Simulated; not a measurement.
Values are calculated unless marked as measured or tabulated.
Problem. The einsteinium ion Es12+ is in [Hg] 5f(5/2: 5, 7/2: 0) 6p(1/2: 2, 3/2: 0). Level of theory: Dirac Kohn-Sham, BLYP, spin-unpolarised, spherical densities, finite nucleus; Fermi nuclear charge, rms radius of each element as measured or else 0.836 A^(1/3) + 0.57 fm (a radial shooting solver on a logarithmic mesh with Libxc functionals). Sub-shells are occupied by j as written (lower j first in brackets). One electron is removed from 6s1/2, 6p1/2, 5d5/2, 5f5/2 in turn, with full relaxation. Which removal costs least, and what does each cost?

Solution. 5f5/2 211.64 eV; 6p1/2 223.01 eV; 6s1/2 251.01 eV; 5d5/2 342.59 eV. The 5f5/2 electron leaves first.

Run times: 5 timed runs behind this took 0.18 to 0.19 s of wall time each (median 0.19 s), on one thread (processor not recorded).
